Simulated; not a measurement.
Reactions of `CC(F)C=N`.

Computed with an electronic-structure code on PBE0-D4/def2-TZVP structures; ΔE is electronic, products minus reactants. CCSD(T)/CBS adds triple-zeta CCSD(T) − MP2 to the extrapolated MP2 energy (def2 sets, frozen cores). This one scheme is used for every species. DFT in def2-TZVPP. B3LYP here is the variant with VWN-RPA as its local correlation; programs differ in this. For Br, Ga outer-core shells are correlated without core-valence functions, which leaves a few kJ/mol of doubt a bond. Scalar relativity is left out up to krypton. Each species was taken in one conformer, which may not be the lowest.

```tsv
reaction	CCSD(T)/CBS(def2) (eV)
`CC(F)C=N` + `BN` → `N=CBN` + `CCF`	-0.13
`CC(F)C=N` + `[OH][AlH][SH]` → `C[S][AlH][OH]` + `N=CCF`	0.39
`CC(F)C=N` + BH₃ → `BC(C)C=N` + H–F	-0.80
`CC(F)C=N` + `OB(O)S` → `COB(O)S` + `N=CCF`	?
`CC(F)C=N` + `[NH2][GaH][OH]` → `CC(F)[O][GaH][NH2]` + `C=N`	0.22
`CC(F)C=N` + CH₃SH → `CSC=N` + `CCF`	-0.11
`CC(F)C=N` + HBr → `CC(F)Br` + `C=N`	?
```

Question: Fill in the missing values. (Estimate.)

Answer: Computed: `CC(F)C=N` + `OB(O)S` → `COB(O)S` + `N=CCF`: +0.68 eV; `CC(F)C=N` + HBr → `CC(F)Br` + `C=N`: +0.37 eV.

Largest T1 diagnostic: 0.014, for `[NH2][GaH][OH]`.

Wall-clock times of runs on species here: PBE0-D4/def2-TZVP vibrational analysis (16 runs), 1.2 s to 2.5 min each. They ran on 2 to 4 threads of various AMD EPYC, Arm Neoverse and Intel Xeon processors (where recorded), plus one NVIDIA H100 GPU for one of the runs. Some shared hosts and GPUs; development build.
